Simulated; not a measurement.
The numbers below are computed, except where a source is named.
Species: Cf. Configuration: [Rn] 5f10 6d1 7s1 (not the ground configuration). Level of theory: scalar-relativistic Kohn-Sham, BLYP, spin-polarised, spherical densities, point nucleus; open shells are filled with parallel spins first (spin-orbit coupling, left out, can overturn this in heavy ions) (a radial shooting solver on a logarithmic mesh with Libxc functionals).

Radial electron density D(r) = 4 pi r^2 rho(r):

r (bohr),D(r) (e/bohr),spin D(r)
0.0005125,13.71,0.000233
0.0007114,20.81,0.000349
0.0009876,31.10,0.000514
0.00136,45.08,0.000727
0.001888,64.02,0.000995
0.002621,87.23,0.00128
0.003638,112.3,0.00148
0.005051,133.9,0.00146
0.007011,144.6,0.00104
0.009656,140.3,0.000248
0.0134,128.1,-0.000482
0.01861,130.2,-0.000168
0.02583,162.3,0.00150
0.03586,195.1,0.00285
0.04978,180.1,0.00598
0.06855,155.5,0.0362
0.09516,183.8,0.171
0.1321,173.1,0.527
0.1834,121.9,1.01
0.2546,141.2,0.880
0.3534,100.5,0.0576
0.4866,51.47,0.682
0.6756,45.87,3.12
0.9378,27.92,4.04
1.302,15.42,2.61
1.807,7.312,1.14
2.489,2.425,0.709
3.455,0.8217,0.578
4.796,0.3384,0.315
6.658,0.09873,0.0966
9.242,0.01844,0.0183
12.83,0.002377,0.00237

D(r) has 4 maxima, at r = 0.00747, 0.0385, 0.109, 0.263 bohr, and minima at 0.0156, 0.0680, 0.189 bohr, inside which lie 1.83, 10.74, 30.16 electrons.

The run behind this took 0.5 s of wall time on one thread (processor not recorded).
